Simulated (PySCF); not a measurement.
C₃H₉O₃Si, charge -1, singlet, geometry from GFN2-xTB (a state made from the parent by changing its charge) (in this run its highest filled SCF level lies above zero, so its values depend strongly on the basis, on diffuse functions most of all); BHANDHLYP/STO-3G (PySCF).

Input for PySCF:
```python
from pyscf import gto, scf, dft

mol = gto.Mole()
mol.atom = '''
    C     2.318989   -0.901373    0.320610
    O     1.516937    0.209206    0.446222
    Si    0.010652    0.189268   -0.300094
    C    -0.405600    2.056615   -0.220097
    O    -0.106681   -0.515200   -1.665919
    O    -0.941042   -0.496980    0.933855
    C    -2.264978   -0.737518    0.655207
    H     1.986357   -1.713833    0.981766
    H     2.303831   -1.282549   -0.706465
    H     3.349884   -0.632931    0.588272
    H    -1.463039    2.194867   -0.437918
    H     0.153018    2.614445   -0.965505
    H    -0.204195    2.499731    0.750552
    H    -2.695153   -1.361397    1.449763
    H    -2.841090    0.199406    0.599973
    H    -2.382929   -1.250039   -0.306708
'''
mol.basis = 'sto-3g'
mol.charge = -1
mol.spin = 0
mol.verbose = 4
mol.build()

mf = dft.RKS(mol)
mf.xc = 'bhandhlyp'
mf.grids.atom_grid = (99, 590)
mf.grids.prune = None
mf.kernel()
```

Output, abridged:

```
PySCF version 2.14.0

[INPUT] verbose = 4
[INPUT] num. atoms = 16
[INPUT] num. electrons = 66
[INPUT] charge = -1
[INPUT] spin (= nelec alpha-beta = 2S) = 0
[INPUT] symmetry False subgroup None
[INPUT] Mole.unit = angstrom
[INPUT] Symbol           X                Y                Z      unit          X                Y                Z       unit  Magmom
[INPUT]  1 C      2.318989000000  -0.901373000000   0.320610000000 AA    4.382254095879  -1.703348106078   0.605865092797 Bohr   0.0
[INPUT]  2 O      1.516937000000   0.209206000000   0.446222000000 AA    2.866595478219   0.395342043616   0.843237370756 Bohr   0.0
[INPUT]  3 Si     0.010652000000   0.189268000000  -0.300094000000 AA    0.020129362679   0.357664684144  -0.567095471625 Bohr   0.0
[INPUT]  4 C     -0.405600000000   2.056615000000  -0.220097000000 AA   -0.766472916124   3.886439093672  -0.415923050838 Bohr   0.0
[INPUT]  5 O     -0.106681000000  -0.515200000000  -1.665919000000 AA   -0.201597872695  -0.973586899376  -3.148130655709 Bohr   0.0
[INPUT]  6 O     -0.941042000000  -0.496980000000   0.933855000000 AA   -1.778311651713  -0.939156089386   1.764730190056 Bohr   0.0
[INPUT]  7 C     -2.264978000000  -0.737518000000   0.655207000000 AA   -4.280188098165  -1.393707031937   1.238161784898 Bohr   0.0
[INPUT]  8 H      1.986357000000  -1.713833000000   0.981766000000 AA    3.753670715613  -3.238674993242   1.855268858410 Bohr   0.0
[INPUT]  9 H      2.303831000000  -1.282549000000  -0.706465000000 AA    4.353609627283  -2.423666351335  -1.335025366591 Bohr   0.0
[INPUT] 10 H      3.349884000000  -0.632931000000   0.588272000000 AA    6.330363309063  -1.196066245747   1.111672966750 Bohr   0.0
[INPUT] 11 H     -1.463039000000   2.194867000000  -0.437918000000 AA   -2.764743019558   4.147697509846  -0.827545085017 Bohr   0.0
[INPUT] 12 H      0.153018000000   2.614445000000  -0.965505000000 AA    0.289162112129   4.940585017739  -1.824540021898 Bohr   0.0
[INPUT] 13 H     -0.204195000000   2.499731000000   0.750552000000 AA   -0.385872626006   4.723806975085   1.418337722245 Bohr   0.0
[INPUT] 14 H     -2.695153000000  -1.361397000000   1.449763000000 AA   -5.093101033800  -2.572667476805   2.739655015528 Bohr   0.0
[INPUT] 15 H     -2.841090000000   0.199406000000   0.599973000000 AA   -5.368881995241   0.376822727595   1.133784652134 Bohr   0.0
[INPUT] 16 H     -2.382929000000  -1.250039000000  -0.306708000000 AA   -4.503083184284  -2.362231355025  -0.579594120213 Bohr   0.0

nuclear repulsion = 417.395537592423
number of shells = 32
number of NR pGTOs = 144
number of NR cGTOs = 48
basis = sto-3g
ecp = {}

******** <class 'pyscf.dft.rks.RKS'> ********
method = RKS
initial guess = minao
damping factor = 0
level_shift factor = 0
DIIS = <class 'pyscf.scf.diis.CDIIS'>
diis_start_cycle = 1
diis_space = 8
diis_damp = 0
SCF conv_tol = 1e-09
SCF conv_tol_grad = None
SCF max_cycles = 50
direct_scf = True
direct_scf_tol = 1e-13
XC library pyscf.dft.libxc version 7.1.2
    S. Lehtola, C. Steigemann, M. J. T. Oliveira, and M. A. L. Marques,  SoftwareX 7, 1–5 (2018)
XC functionals = bhandhlyp
    A. D. Becke,  J. Chem. Phys. 98, 1372 (1993)
    Defined through Gaussian implementation.
radial grids:
    Treutler-Ahlrichs [JCP 102, 346 (1995); DOI:10.1063/1.469408] (M4) radial grids

becke partition: Becke, JCP 88, 2547 (1988); DOI:10.1063/1.454033
pruning grids: None
grids dens level: 3
symmetrized grids: False
atomic radii adjust function: <function treutler_atomic_radii_adjust>
User specified grid scheme (99, 590)
small_rho_cutoff = 0
Set gradient conv threshold to 3.16228e-05
Initial guess from minao.
tot grids = 934560
init E= -627.578355531689
  HOMO = -0.355635551144084  LUMO = 0.0984983895603592  gap/eV = 12.35761
cycle= 1 E= -626.393409890648  delta_E= 1.18  |g|= 0.875  |ddm|= 4.86
  HOMO = 0.373822004693975  LUMO = 0.611260854809444  gap/eV = 6.46104
cycle= 2 E= -626.409056612238  delta_E= -0.0156  |g|= 1.03  |ddm|= 2.99
  HOMO = 0.129610808362324  LUMO = 0.612275301067045  gap/eV = 13.13397
cycle= 3 E= -626.703571808383  delta_E= -0.295  |g|= 0.241  |ddm|= 1.74
  HOMO = 0.152810921140363  LUMO = 0.576076599379674  gap/eV = 11.51765
cycle= 4 E= -626.721823194645  delta_E= -0.0183  |g|= 0.0488  |ddm|= 0.43
  HOMO = 0.128332342250888  LUMO = 0.574828705702794  gap/eV = 12.14978
cycle= 5 E= -626.722693065944  delta_E= -0.00087  |g|= 0.00882  |ddm|= 0.0903
  HOMO = 0.129559460296302  LUMO = 0.575757832949981  gap/eV = 12.14168
cycle= 6 E= -626.722721787674  delta_E= -2.87e-05  |g|= 0.00233  |ddm|= 0.0157
  HOMO = 0.130552139213809  LUMO = 0.575955126579547  gap/eV = 12.12003
cycle= 7 E= -626.722724516727  delta_E= -2.73e-06  |g|= 0.000416  |ddm|= 0.00603
  HOMO = 0.130594918174555  LUMO = 0.575920740698912  gap/eV = 12.11793
cycle= 8 E= -626.72272461428  delta_E= -9.76e-08  |g|= 0.000139  |ddm|= 0.00132
  HOMO = 0.130559554668717  LUMO = 0.575924815749114  gap/eV = 12.11901
cycle= 9 E= -626.722724623542  delta_E= -9.26e-09  |g|= 1.76e-05  |ddm|= 0.000356
  HOMO = 0.130560428982888  LUMO = 0.575927722215406  gap/eV = 12.11906
cycle= 10 E= -626.722724623696  delta_E= -1.53e-10  |g|= 7.03e-06  |ddm|= 4.73e-05
  HOMO = 0.130561103964734  LUMO = 0.575927335863815  gap/eV = 12.11903
Extra cycle  E= -626.722724623707  delta_E= -1.14e-11  |g|= 4.61e-06  |ddm|= 1.76e-05
converged SCF energy = -626.722724623707
```
